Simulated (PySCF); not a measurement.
Structure elucidation problem

Molecular formula: C7H9ClO3. Simulated spectra:

1H NMR (500 MHz, computed): δ 6.44 (m, 1H), 5.78 (m, 1H), 5.76 (m, 1H), 4.52 (m, 2H), 4.44 (m, 2H), 2.74 (d, 2H).

13C{1H} NMR (computed): δ 148.7 (C), 140.5 (CH), 129.4 (CH2), 75.9 (CH2), 63.9 (C), 44.2 (CH2).

Level of theory: geometry: GFN2-xTB, NMR shieldings at PBE0/pcSseg-1/GIAO, in PySCF (non-relativistic Hamiltonian, one conformer, in vacuum, one averaged value for each set of equivalent atoms).

δ = σ(ref) − σ, references computed at the same level: 1H and 13C against TMS.

Which of these isomers gave the spectra?
A. O=C1OCC[C@@H]([C@@H]2C[C@@H]2Cl)O1
B. C=CCC1(Cl)COC(=O)OC1
C. COC(=O)[C@@H]1OC=CC[C@H]1Cl

## Answers

B. 

1. The formula gives 3 degrees of unsaturation (1 ring in the answer).
2. 6 carbon signals for 7 carbons: some carbons are equivalent by symmetry or fast rotation.
3. Carbon types of the structure: 2 × C, 1 × CH, 4 × CH2, which accounts for all hydrogens.
4. δC 148.7: carbonate carbon; lone-pair donation from the attached heteroatom keeps it upfield of a ketone carbonyl.
5. δC 140.5: alkene CH; as expected for a trigonal carbon in a double bond.
6. δC 129.4: terminal =CH2 carbon; an sp2 carbon of a C=C bond.
7. δC 75.9: sp3 CH2 bonded to O; deshielded by the electronegative neighbour.
8. δC 63.9: fully substituted sp3 carbon bonded to Cl; the inductive effect lowers its shielding.

The others: O=C1OCC[C@@H]([C@@H]2C[C@@H]2Cl)O1 would give 7 carbon signals, not 6; COC(=O)[C@@H]1OC=CC[C@H]1Cl would give 7 carbon signals, not 6.

Carbons that carry Cl, above all several Cl atoms, come out too deshielded, partly because spin–orbit coupling is missing. Shifts are as computed. Against solution values, carbons near 30 ppm lie about +3 ppm off and those near 130 ppm about +5 ppm; carbons on Cl a further +6 ppm. Of 1211 compounds with measured shifts, 218 miss one by over three times the rms of a fit or turn the order of signals round; such compounds aren't used in these exercises. No couplings were computed; multiplicities are counted from neighbouring protons, with m where these are inequivalent, close in shift, in a saturated or five-membered ring or joined by F or P, and br s for small geminal =CH2 splittings.

Timing: 3 timed runs behind this (PBE0/pcSseg-1 NMR shielding; inputs of 20 atoms) needed 50 s to 5.1 min of wall time each, on one thread of Intel Xeon Platinum 8488C or Intel Xeon at 2.5 GHz (where recorded). Some hosts were shared with other jobs, which can slow a run.
